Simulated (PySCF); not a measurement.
## The 36-electron isoelectronic series, non-relativistic

Calculated with PySCF 2.14 from differences of total energies of unrestricted determinants, without spin-orbit coupling. Each ion has its own even-tempered basis scaled to its charge (18s12p8d4f4g for the first); frozen: [Ne]. Ionisation energies in eV, correlation energies of the ion in mhartree.

| ion | configuration | UHF | LDA | PBE | PBE0 | r2SCAN | MP2 (outer shells) | E_corr MP2 | NIST (with spin-orbit, Breit and QED) |
| --- | --- | --- | --- | --- | --- | --- | --- | --- | --- |
| Yb³⁴⁺ | [Kr] (1S) | 1501.7 | 1503.8 | 1503.2 | 1503.4 | 1503.7 | 1503.4 | -1271.5 | 1516 ± 5 (t) |
| Hf³⁶⁺ | [Kr] (1S) | 1651.8 | 1653.9 | 1653.3 | 1653.4 | 1653.8 | 1653.4 | -1274.2 | 1669 ± 5 (t) |
| Ta³⁷⁺ | [Kr] (1S) | 1729.4 | 1731.5 | 1730.9 | 1731.0 | 1731.4 | 1731.0 | -1278.1 | 1748 ± 4 (t) |
| W³⁸⁺ | [Kr] (1S) | 1808.7 | 1810.9 | 1810.3 | 1810.4 | 1810.8 | 1810.4 | -1281.4 | 1829.8 ± 1.9 (s) |
| Os⁴⁰⁺ | [Kr] (1S) | 1972.5 | 1974.7 | 1974.0 | 1974.2 | 1974.5 | 1974.2 | -1284.5 | 1996 ± 4 (t) |
| Pt⁴²⁺ | [Kr] (1S) | 2143.0 | 2145.3 | 2144.6 | 2144.7 | 2145.1 | 2144.7 | -1290.9 | 2171 ± 4 (t) |
| Hg⁴⁴⁺ | [Kr] (1S) | 2320.5 | 2322.8 | 2322.1 | 2322.2 | 2322.6 | 2322.2 | -1294.7 | 2354 ± 4 (t) |
| Pb⁴⁶⁺ | [Kr] (1S) | 2504.7 | 2507.0 | 2506.3 | 2506.5 | 2506.9 | 2506.4 | -1299.1 | 2543 ± 4 (t) |
| Po⁴⁸⁺ | [Kr] (1S) | 2695.9 | 2698.3 | 2697.6 | 2697.7 | 2698.1 | 2697.6 | -1304.0 | 2740 ± 4 (t) |
| Rn⁵⁰⁺ | [Kr] (1S) | 2893.7 | 2896.2 | 2895.4 | 2895.5 | 2896.0 | 2895.4 | -1309.6 | 2944 ± 4 (t) |

Each ion has its own basis, so a series isn't perfectly smooth.

NIST values marked (s) are semi-empirical, (t) theoretical. Open shells are high-spin determinants of the terms that Hund's rules give.

All relativistic terms are absent from the calculated values; where these lie close to NIST, scalar and spin-orbit shifts of opposite sign can cancel.
